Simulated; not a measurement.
Values are calculated unless marked as measured or tabulated.
Os II, 75 electrons, occupied as [Kr] 4d10 4f14 5s2 5p5.75 5d6 6s1 6d0.25 (fractional occupations, a model configuration).

Code: a radial shooting solver on a logarithmic mesh with Libxc functionals. Model: scalar-relativistic Kohn-Sham, exchange-only r2SCAN, spin-polarised, spherical densities, finite nucleus; open shells are filled with parallel spins first (spin-orbit coupling, left out, can overturn this in heavy ions); meta-GGA in the generalised Kohn-Sham scheme; Fermi nuclear charge, rms radius 5.4126 fm.

Energy parts (Ry):
part                   energy
total             -34494.6994
kinetic            38229.1351
electron-nucleus  -85441.6382
Hartree            13385.6739
exchange            -667.8701

Orbitals (lengths in bohr, moments of r in powers of bohr; <r^-3> diverges for s and p1/2):
| orbital | occ. | eigenvalue (Ry) | <r> | <r^-3> |
|---|---|---|---|---|
| 1s up | 1 | -5435.491 | 0.01774 | - |
| 1s down | 1 | -5435.488 | 0.01774 | - |
| 2s up | 1 | -949.2864 | 0.07489 | - |
| 2s down | 1 | -949.2595 | 0.07489 | - |
| 2p up | 3 | -826.5719 | 0.06728 | 21900 |
| 2p down | 3 | -826.5496 | 0.06728 | 21910 |
| 3s up | 1 | -222.2339 | 0.1937 | - |
| 3s down | 1 | -222.2303 | 0.1937 | - |
| 3p up | 3 | -186.0239 | 0.1944 | 4951 |
| 3p down | 3 | -186.0178 | 0.1944 | 4951 |
| 3d up | 5 | -145.4725 | 0.1763 | 625.6 |
| 3d down | 5 | -145.4558 | 0.1763 | 625.5 |
| 4s up | 1 | -47.94677 | 0.4318 | - |
| 4s down | 1 | -47.92101 | 0.4319 | - |
| 4p up | 3 | -36.00549 | 0.4591 | 1161 |
| 4p down | 3 | -35.98209 | 0.4591 | 1160 |
| 4d up | 5 | -21.08958 | 0.4890 | 127.0 |
| 4d down | 5 | -21.06068 | 0.4887 | 127.0 |
| 5s up | 1 | -7.65929 | 1.015 | - |
| 5s down | 1 | -7.43496 | 1.005 | - |
| 5p up | 3 | -4.64562 | 1.176 | 174.8 |
| 4f up | 7 | -4.55310 | 0.5582 | 22.82 |
| 4f down | 7 | -4.50251 | 0.5537 | 23.01 |
| 5p down | 2.75 | -4.35915 | 1.159 | 182.4 |
| 5d up | 5 | -1.23997 | 1.710 | 10.05 |
| 6s up | 1 | -1.09348 | 2.677 | - |
| 5d down | 1 | -0.87592 | 1.731 | 10.37 |
| 6s down | 0 | -0.76540 | 2.936 | - |
| 6p up | 0 | -0.57311 | 3.561 | 16.80 |
| 6p down | 0 | -0.38263 | 4.135 | 9.335 |
| 7s up | 0 | -0.28159 | 7.197 | - |
| 6d up | 0.25 | -0.19339 | 7.613 | 0.3282 |

The highest occupied level is 6d up at -2.631 eV. The configuration is held as typed, so some empty levels lie below it. The spin density at the nucleus is 110.3 e/bohr^3 (1s 0.1, 2s -2.6, 3s 1.5, 4s 5.2, 5s -30.8, 6s 136.9). Summed over all electrons, <r^2> = 67.17 bohr^2, which gives a Langevin (diamagnetic) susceptibility term of -53.2 x 10^-6 cm^3/mol. The electron density at the nucleus is 1.788e+06 e/bohr^3 (large components only). The density falls to 0.001 e/bohr^3 at r = 4.11 bohr. Spin moment in Bohr magnetons: 5.5.

Cost: the run behind this took 0.3 s (wall time) on one thread (processor not recorded).
